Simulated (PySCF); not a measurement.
## Ac(44+): fine-structure interval

Ac(44+) [Kr] 4d9 [4d3/2^4 4d5/2^5, M_J = 5/2] → Ac(44+) [Kr] 4d9 [4d3/2^3 4d5/2^6, M_J = 3/2], as a difference of total energies. Calculation: PySCF 2.14, in an even-tempered Gaussian basis (16 s from 5.8 bohr⁻², ratio 2.8; 14 p from 7.5 bohr⁻², ratio 2.8; 9 d from 7.5 bohr⁻², ratio 2.8; 3 f from 33 bohr⁻², ratio 3); the two-component X2C-1e Hamiltonian. Correlated levels: [Ar] 3d10 frozen; the 90 highest virtual spinors dropped. "Screened" scales the spin-orbit matrix elements by Boettger's factors to mimic the two-electron term; Breit and QED terms are absent.

| method | fine-structure interval (cm⁻¹) |
| --- | --- |
| GHF (screened spin-orbit) | 384010 |
| GMP2 (screened spin-orbit) | 384560 |
| GHF (bare spin-orbit) | 433290 |
